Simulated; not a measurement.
`B[SiH2]N[SiH2]F` and `CN[SiH2]F` differ in one atom or group.

PBE0-D4/def2-TZVP geometries, multiplicity 1. Each molecule was computed in one conformer, which needn't be the lowest.

```tsv
property	`B[SiH2]N[SiH2]F`
HOMO energy (B3LYP/def2-TZVPP) / eV	-7.55
size of the dipole moment (PBE/def2-TZVPP) / D	2.45
HOMO–LUMO gap (PBE0/def2-TZVPP) / eV	6.54
LUMO energy (ωB97M-V/def2-TZVPP) / eV	0.67
HOMO energy (ωB97M-V/def2-TZVPP) / eV	-10.03
LUMO energy (PBE0/def2-TZVPP) / eV	-1.23
```

(1) What does the change do to each property? (Estimate.)

Results:

(1) The calculation gave: 
| property | `CN[SiH2]F` | shift |
| --- | --- | --- |
| HOMO energy (B3LYP/def2-TZVPP) / eV | -7.13 | 0.42 |
| size of the dipole moment (PBE/def2-TZVPP) / D | 2.12 | -0.33 |
| HOMO–LUMO gap (PBE0/def2-TZVPP) / eV | 8.07 | 1.53 |
| LUMO energy (ωB97M-V/def2-TZVPP) / eV | 2.20 | 1.53 |
| HOMO energy (ωB97M-V/def2-TZVPP) / eV | -9.73 | 0.30 |
| LUMO energy (PBE0/def2-TZVPP) / eV | 0.71 | 1.94 |

With PBE0 the HOMO rises by 0.40 eV and the LUMO rises by 1.94 eV, so the gap widens by about 1.54 eV. PBE moves the HOMO by 0.48 eV and ωB97M-V by 0.30 eV. The zero-point energy changes by 0.0 kJ/mol with -6 modes. Dipoles are sizes alone; their direction can turn.

B3LYP here is the variant with VWN-RPA as its local correlation; programs differ in this.

Positive LUMOs are unbound, so they and the gaps depend on the basis.

Wall-clock times of runs on species here (10 to 12 atoms): PBE0-D4/def2-TZVPP single point (2 runs), 3.2 to 3.5 s each; B97M-V/def2-TZVPP single point (2 runs), 9 to 12 s each; PBE0-D4/def2-TZVP relaxation (2 runs), 42 to 66 s each; PBE0-D4/def2-TZVP vibrational analysis (2 runs), 2.9 to 3.2 min each. They ran on 2 to 4 threads of AMD EPYC 7R13 or Arm Neoverse V1 (where recorded). Some hosts were shared with other jobs. The program was a development build.
